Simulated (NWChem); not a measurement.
|  | SMILES | formula | geometry optimised at |
|---|---|---|---|
| A | [CH3][Al]([OH])[Cl] | CH4AlClO | B3LYP/6-31G* (spherical d) |
| B | CO[Si]Br | CH3BrOSi, singlet | PBE-D3(BJ)/def2-SVP |
| C | FB(Cl)Cl | BCl2F | PBE0/def2-SVP |
| D | FC(=C)/C=C\F | C4H4F2 | PBE0/def2-SVP |

Rank by vertical ionisation energy (ΔSCF), lowest first, as NWChem gives it at PBE/6-31G*. Flexible species stand in one conformer each, which need not be the lowest.

D (8.49 eV), B (9.40 eV), A (10.27 eV), C (11.38 eV)
